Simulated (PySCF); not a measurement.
CN, charge +1, singlet, geometry from GFN2-xTB (a state made from the parent by changing its charge). Base run: BLYP/aug-cc-pVDZ, TDA run with PySCF.

PySCF was given this input:
```python
from pyscf import gto, scf, dft, tdscf

mol = gto.M(
    atom='''
C    -0.00000000   -0.00000000   -0.59337256
N     0.00000000    0.00000000    0.50860505
''',
    basis='aug-cc-pvdz',
    charge=1,
    verbose=4,
)

mf = dft.RKS(mol)
mf.xc = 'blyp'
mf.kernel()
td = mf.TDA()
td.nstates = 5
td.kernel()
td.analyze()
```

Variants of this job, named by their change:

```csv
change,first excitation (eV),oscillator strength of the first,second (eV)
base,0.99,0.004,0.99
functional = lc_wpbe,0.40,0.002,0.40
conv_tol = 1e-3,0.99,0.004,0.99
basis = def2-SVPD,1.04,0.005,1.04
functional = wb97x,0.47,0.002,0.47
guess vectors = 13 for 5 states,0.99,0.004,0.99
functional = pbe,1.09,0.005,1.09
functional = b3lyp,?,?,?
functional = camb3lyp,0.40,0.002,0.40
functional = bhandhlyp,?,?,?
response = full linear response,?,0.002,?
```

Question: Some entries are withheld; supply them.

Answer: 
- functional = b3lyp, first excitation (eV): 0.61
- functional = b3lyp, oscillator strength of the first: 0.003
- functional = b3lyp, second (eV): 0.61
- functional = bhandhlyp, first excitation (eV): 0.09
- functional = bhandhlyp, oscillator strength of the first: 0.000
- functional = bhandhlyp, second (eV): 0.09
- response = full linear response, first excitation (eV): 0.86
- response = full linear response, second (eV): 0.86

An iterative solver can miss low states, so a row lists the states that it found.
